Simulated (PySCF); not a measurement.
Compound: C2H7FGeO.
SMILES: `C[O][Ge@H]([CH3])[F]`

The closed-shell SCF was solved with PySCF and density fitting under several settings on one GFN2-xTB geometry (grid level 2 and gas phase unless stated).

```
                                              settings  basis functions  SCF cycles      E (Eh)  HOMO (eV)  LUMO (eV)  dipole (D)
CAM-B3LYP/pcSseg-0, fitting basis def2-universal-jkfit               75          10  -2329.6165      -9.14       1.67        4.16
                                           OLYP/6-31G*              102          13  -2332.7382      -5.95       0.11        3.45
```

Q: Estimate the rows for these settings: (1) X3LYP/pcSseg-0, energy threshold 1e-07 Eh, fitting basis def2-universal-jkfit; (2) OPBE/pcSseg-1.

A: 
```tsv
settings	basis functions	SCF cycles	E (Eh)	HOMO (eV)	LUMO (eV)	dipole (D)
X3LYP/pcSseg-0, energy threshold 1e-07 Eh, fitting basis def2-universal-jkfit	75	8	-2329.4405	-7.53	0.46	4.06
OPBE/pcSseg-1	144	13	-2332.7639	-6.34	-0.07	3.53
```

Q: Over all rows, what range does the HOMO–LUMO gap span?

A: From 6.06 eV (OLYP/6-31G*) to 10.81 eV (CAM-B3LYP/pcSseg-0, fitting basis def2-universal-jkfit). The functional of the narrowest has no exact exchange, that of the widest range-separated exact exchange.

Q: And the dipole moment?

A: From 3.45 D (OLYP/6-31G*) to 4.16 D (CAM-B3LYP/pcSseg-0, fitting basis def2-universal-jkfit); the largest is 1.21 times the smallest, and the median is 3.79 D.

Whole jobs, the steps after the SCF included, on an Arm Neoverse V1 with one thread, no GPU, on a shared host:

```csv
settings,work after the SCF,wall time,peak memory
"CAM-B3LYP/pcSseg-0, fitting basis def2-universal-jkfit","6 singlets by full TDDFT, 2 Tamm–Dancoff triplets, polarisability, density and orbital grids written",13 s,0.44 GiB
OLYP/6-31G*,"shieldings, charges and field gradients",15 s,0.48 GiB
"X3LYP/pcSseg-0, energy threshold 1e-07 Eh, fitting basis def2-universal-jkfit","shieldings, charges and field gradients",6.7 s,0.46 GiB
OPBE/pcSseg-1,"shieldings, charges and field gradients, density and orbital grids written",27 s,0.59 GiB
```

Cycle counts include a coarse-grid stage where the run had one. All basis functions are spherical, in the Pople sets too.

The values belong to the conformer `[CH3:1][O:2][Ge@H:3]([CH3:4])[F:5]`: C1–O2–Ge3–C4 -66°.
